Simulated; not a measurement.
Reactions of `C=CB[SiH2][SiH3]`.

Isolated molecules relaxed with PBE0-D4/def2-TZVP; ΔE leaves out vibrations. CCSD(T)/CBS adds triple-zeta CCSD(T) − MP2 to the extrapolated MP2 energy (def2 sets, frozen cores). This one scheme is used for every species. DFT in def2-TZVPP. For Ge outer-core shells are correlated without core-valence functions, which leaves a few kJ/mol of doubt a bond. Scalar relativity is left out up to krypton. One conformer a species, not always the lowest.

```tsv
reaction	CCSD(T)/CBS(def2) (kcal/mol)
`C=CB[SiH2][SiH3]` + `C=CN[SiH2]Cl` → `[SiH3][SiH2]N[SiH2]Cl` + `C=CBC=C`	-30.5
`C=CB[SiH2][SiH3]` + `C=CC[O][AlH2]` → `C=CBC=C` + `[AlH2][O]C[SiH2][SiH3]`	?
`C=CB[SiH2][SiH3]` + `BO` → `BOC=C` + `B[SiH2][SiH3]`	22.7
`C=CB[SiH2][SiH3]` + `[CH2]1[AlH][SiH2]1` → `[SiH3][SiH2][SiH]1[CH2][AlH]1` + `BC=C`	?
`C=CB[SiH2][SiH3]` + `O[CH2][GeH3]` → `[SiH3][SiH2][BH][GeH3]` + `C=CCO`	4.5
`C=CB[SiH2][SiH3]` + BH₃ → `B[SiH2][SiH3]` + `BC=C`	0.1
`C=CB[SiH2][SiH3]` + `CCCCO` → `C=COCCCC` + `B[SiH2][SiH3]`	?
`C=CB[SiH2][SiH3]` + `[F][ZnH]` → `FB[SiH2][SiH3]` + `C=[CH][ZnH]`	0.2
`C=CB[SiH2][SiH3]` + `CCF` → `CC(F)[SiH2][SiH3]` + `BC=C`	4.0
```

Q: Fill in the missing values. (An estimate is asked.)

A: Computed: `C=CB[SiH2][SiH3]` + `C=CC[O][AlH2]` → `C=CBC=C` + `[AlH2][O]C[SiH2][SiH3]`: -9.3 kcal/mol; `C=CB[SiH2][SiH3]` + `[CH2]1[AlH][SiH2]1` → `[SiH3][SiH2][SiH]1[CH2][AlH]1` + `BC=C`: -7.7 kcal/mol; `C=CB[SiH2][SiH3]` + `CCCCO` → `C=COCCCC` + `B[SiH2][SiH3]`: +17.2 kcal/mol.

Largest T1 diagnostic: 0.018, for `[F][ZnH]`.

Wall times of runs on species here (3 to 19 atoms): PBE0-D4/def2-TZVPP single point (23 runs), 0.45 to 14 s each on 2 to 4 threads, plus one NVIDIA H100 GPU for one of the runs; CCSD(T)/def2-TZVPP single point (21 runs), 0.85 s to 17 min each on 2 to 4 threads, plus one NVIDIA H100 GPU for one of the runs. They ran on various AMD EPYC and Arm Neoverse processors (where recorded). Some hosts and some GPUs were shared, so the times are rough. The program was a development build.
